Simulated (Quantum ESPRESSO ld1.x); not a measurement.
Species: Ra2+. Configuration: [Xe] 4f14 5d10 6s1 6p6 6d1 (not the ground configuration). Calculated with ld1.x of Quantum ESPRESSO 7.5: scalar-relativistic Kohn-Sham, exchange-only LDA, spin-polarised, spherical densities, point nucleus; open shells are filled with parallel spins first.

Radial electron density D(r) = 4 pi r^2 rho(r):

r (bohr)  D(r) (e/bohr)  spin D(r)
0.002313          50.39    0.00810
0.00316           69.80     0.0107
0.004282          90.98     0.0129
0.00585           111.1     0.0137
0.007992          123.7     0.0115
0.01092           123.8    0.00600
0.01492           114.5   0.000236
0.02021           111.4    0.00193
0.02762           131.2     0.0168
0.03773           163.2     0.0320
0.05154           166.2     0.0214
0.07042           138.9    0.00870
0.0962            143.9     0.0513
0.1304            161.8     0.0538
0.1781            118.7  -0.000799
0.2433            98.82      0.115
0.3324            112.6     0.0599
0.4541            67.93     0.0758
0.6204            36.96      0.289
0.8409            29.24     0.0433
1.149             14.82      0.480
1.569             7.613      0.994
2.144             4.518      0.756
2.929             1.602      0.450
4.001            0.3292      0.200
5.423           0.04845     0.0439
7.409          0.003191    0.00316

D(r) has 4 maxima, at r = 0.00930, 0.0450, 0.125, 0.314 bohr, and minima at 0.0185, 0.0800, 0.225 bohr, inside which lie 1.85, 10.93, 30.15 electrons.

The calculation behind this took 1.6 s of wall time on one thread (processor not recorded).
